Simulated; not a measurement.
Program: an electronic-structure code.

The input (input.yaml):

```yaml
crystal:
  periodic: [false, false, false]
  atoms:
    - { symbol: Si, position_ang: [-0.512624, -0.281703, -1.849907] }
    - { symbol: H, position_ang: [0.862257, -0.714302, -2.237561] }
    - { symbol: H, position_ang: [-1.414908, -0.485236, -3.022587] }
    - { symbol: H, position_ang: [-0.496582, 1.172583, -1.521232] }
    - { symbol: Si, position_ang: [-1.316555, -1.560543, -0.044745] }
    - { symbol: H, position_ang: [1.646528, -0.281579, 0.572666] }
    - { symbol: "N", position_ang: [1.777962, 0.724593, 0.661073] }
    - { symbol: C, position_ang: [0.743192, 1.328754, 1.482905] }
    - { symbol: H, position_ang: [-2.594805, -0.986005, 0.468384] }
    - { symbol: H, position_ang: [-1.567983, -2.960066, -0.499654] }
    - { symbol: H, position_ang: [-0.323755, -1.597776, 1.067992] }
    - { symbol: H, position_ang: [1.786657, 1.112526, -0.280495] }
    - { symbol: H, position_ang: [0.93947, 2.407933, 1.593348] }
    - { symbol: H, position_ang: [-0.300684, 1.225626, 1.113989] }
    - { symbol: H, position_ang: [0.771931, 0.895196, 2.495825] }
magnetization:
  spin_polarized: true
basis:
  gaussian: { orbitals: def2-SVP }
hamiltonian:
  xc: b3lyp
  dispersion: d4
neb:
  order_check: false
  images: 5
  f_tol: 0.05
  max_iterations: 8
  spring: 0.1
  final_atoms:
    - { symbol: Si, position_ang: [-0.92155496, 0.46115945, -0.97671931] }
    - { symbol: H, position_ang: [2.76466355, -1.49746192, -0.3804695] }
    - { symbol: H, position_ang: [-0.71417513, 0.26367085, -2.4417719] }
    - { symbol: H, position_ang: [-2.04300063, 1.44968212, -0.81321772] }
    - { symbol: Si, position_ang: [-1.56987988, -1.55674641, 0.05182826] }
    - { symbol: H, position_ang: [2.21327, -0.9741655, -0.44895138] }
    - { symbol: "N", position_ang: [0.61122442, 0.98448735, -0.3305838] }
    - { symbol: C, position_ang: [0.84923035, 1.29830862, 1.06784168] }
    - { symbol: H, position_ang: [-2.91469311, -1.98082355, -0.44492175] }
    - { symbol: H, position_ang: [-0.58498236, -2.63835071, -0.24794194] }
    - { symbol: H, position_ang: [-1.65637456, -1.40190215, 1.53692315] }
    - { symbol: H, position_ang: [1.22284672, 1.48769398, -0.968033] }
    - { symbol: H, position_ang: [1.90648395, 1.13512351, 1.33839063] }
    - { symbol: H, position_ang: [0.58576284, 2.33791656, 1.34691791] }
    - { symbol: H, position_ang: [0.25127979, 0.6314088, 1.71070967] }
  initial_path:
    images:
      - { positions_ang: [[-0.512624, -0.281703, -1.849907], [0.862257, -0.714302, -2.237561], [-1.414908, -0.485236, -3.022587], [-0.496582, 1.172583, -1.521232], [-1.316555, -1.560543, -0.044745], [1.646528, -0.281579, 0.572666], [1.777962, 0.724593, 0.661073], [0.743192, 1.328754, 1.482905], [-2.594805, -0.986005, 0.468384], [-1.567983, -2.960066, -0.499654], [-0.323755, -1.597776, 1.067992], [1.786657, 1.112526, -0.280495], [0.93947, 2.407933, 1.593348], [-0.300684, 1.225626, 1.113989], [0.771931, 0.895196, 2.495825]] }
      - { positions_ang: [[-0.47365012, -0.21982195, -1.61524838], [0.98117501, -0.81357514, -1.77766566], [-0.96262898, -0.37922062, -2.87009427], [-0.76611633, 1.14523189, -1.40084982], [-1.38843686, -1.60906112, -0.01959519], [1.64429706, -0.26174533, 0.23187089], [1.56163412, 0.81180736, 0.39283619], [0.79072278, 1.33429195, 1.40010202], [-2.71703095, -1.12071388, 0.35113155], [-1.53004464, -2.97910795, -0.53879787], [-0.57197727, -1.69391756, 1.18218942], [1.67149931, 1.34075713, -0.40860042], [1.2154003, 2.20839015, 1.62440454], [-0.18682537, 1.49549888, 1.18863875], [0.73208293, 0.74118719, 2.25967924]] }
      - { positions_ang: [[-0.43467624, -0.15794089, -1.38058976], [1.10009302, -0.91284828, -1.31777032], [-0.51034995, -0.27320524, -2.71760153], [-1.03565066, 1.11788078, -1.28046763], [-1.46031873, -1.65757923, 0.00555463], [1.64206612, -0.24191166, -0.10892423], [1.34530625, 0.89902172, 0.12459939], [0.83825355, 1.33982989, 1.31729903], [-2.83925689, -1.25542276, 0.23387909], [-1.49210628, -2.9981499, -0.57794175], [-0.82019953, -1.79005911, 1.29638685], [1.55634162, 1.56898825, -0.53670585], [1.49133061, 2.0088473, 1.65546108], [-0.07296675, 1.76537176, 1.2632885], [0.69223487, 0.58717837, 2.02353349]] }
      - { positions_ang: [[-0.39570236, -0.09605984, -1.14593114], [1.21901103, -1.01212141, -0.85787498], [-0.05807093, -0.16718985, -2.5651088], [-1.30518498, 1.09052966, -1.16008545], [-1.53220059, -1.70609735, 0.03070444], [1.63983519, -0.22207799, -0.44971934], [1.12897837, 0.98623608, -0.14363742], [0.88578433, 1.34536784, 1.23449605], [-2.96148284, -1.39013164, 0.11662664], [-1.45416792, -3.01719185, -0.61708562], [-1.0684218, -1.88620067, 1.41058427], [1.44118393, 1.79721938, -0.66481127], [1.76726091, 1.80930445, 1.68651763], [0.04089188, 2.03524464, 1.33793825], [0.6523868, 0.43316956, 1.78738773]] }
      - { positions_ang: [[-0.57098656, 0.08967993, -1.08952719], [1.73422854, -1.17390158, -0.69873982], [-0.27677233, -0.02356962, -2.5239965], [-1.55112353, 1.21024715, -1.04446287], [-1.54476036, -1.6563137, 0.03774571], [1.83098013, -0.47277383, -0.44946335], [0.95639372, 0.98565317, -0.20595288], [0.87359967, 1.32968144, 1.17894459], [-2.94588626, -1.58702895, -0.07055616], [-1.1644394, -2.89091147, -0.49403773], [-1.26440605, -1.72476783, 1.45269723], [1.36840486, 1.69404425, -0.76588518], [1.81366859, 1.58457747, 1.5704753], [0.22251553, 2.13613528, 1.34093147], [0.51868446, 0.49924931, 1.76182838]] }
      - { positions_ang: [[-0.74627076, 0.27541969, -1.03312325], [2.24944604, -1.33568175, -0.53960466], [-0.49547373, 0.12005061, -2.4828842], [-1.79706208, 1.32996463, -0.92884029], [-1.55732012, -1.60653006, 0.04478699], [2.02212506, -0.72346966, -0.44920737], [0.78380907, 0.98507026, -0.26826834], [0.86141501, 1.31399503, 1.12339314], [-2.93028969, -1.78392625, -0.25773895], [-0.87471088, -2.76463109, -0.37098984], [-1.46039031, -1.56333499, 1.49481019], [1.29562579, 1.59086911, -0.86695909], [1.86007627, 1.35985049, 1.45443296], [0.40413919, 2.23702592, 1.34392469], [0.38498213, 0.56532905, 1.73626902]] }
      - { positions_ang: [[-0.92155496, 0.46115945, -0.97671931], [2.76466355, -1.49746192, -0.3804695], [-0.71417513, 0.26367085, -2.4417719], [-2.04300063, 1.44968212, -0.81321772], [-1.56987988, -1.55674641, 0.05182826], [2.21327, -0.9741655, -0.44895138], [0.61122442, 0.98448735, -0.3305838], [0.84923035, 1.29830862, 1.06784168], [-2.91469311, -1.98082355, -0.44492175], [-0.58498236, -2.63835071, -0.24794194], [-1.65637456, -1.40190215, 1.53692315], [1.22284672, 1.48769398, -0.968033], [1.90648395, 1.13512351, 1.33839063], [0.58576284, 2.33791656, 1.34691791], [0.25127979, 0.6314088, 1.71070967]] }
  n_images: 5
```

Launched with:

```bash
$ dft run input.yaml --threads 4 --pin off --max-ram 5120MiB --backend cpu --events-out ev --progress --plain --runs-dir out
```

Task: Does this input run?

Result: The program refused the input.

```
Error: YAML parse error: error: line 57 column 3: unknown field `n_images`, expected one of images, spring, climbing, order_check, relax_end_points, f_tol, exx_force_gate, max_iterations, max_displacement, density_extrapolation, optimiser, initial_path, freeze_fraction, magnetization_jump, magnetization_bend, levels_near_fermi, parallel_images, constraints, final_atoms
  --> <input>:57:3
   |
55 |       - { positions_ang: [[-0.74627076, 0.27541969, -1.03312325], […
56 |       - { positions_ang: [[-0.92155496, 0.46115945, -0.97671931], […
57 |   n_images: 5
   |   ^ unknown field `n_images`, expected one of images, spring, climbing, order_check, relax_end_points, f_tol, exx_force_gate, max_iterations, max_displacement, density_extrapolation, optimiser, initial_path, freeze_fraction, magnetization_jump, magnetization_bend, levels_near_fermi, parallel_images, constraints, final_atoms
```

Cost: the B3LYP-D4/def2-SVP path search behind this (15 atoms in its input) lasted 0.03 s of wall time on 4 threads of Arm Neoverse N1. The host was shared, so the time is rough. The program was a development build.
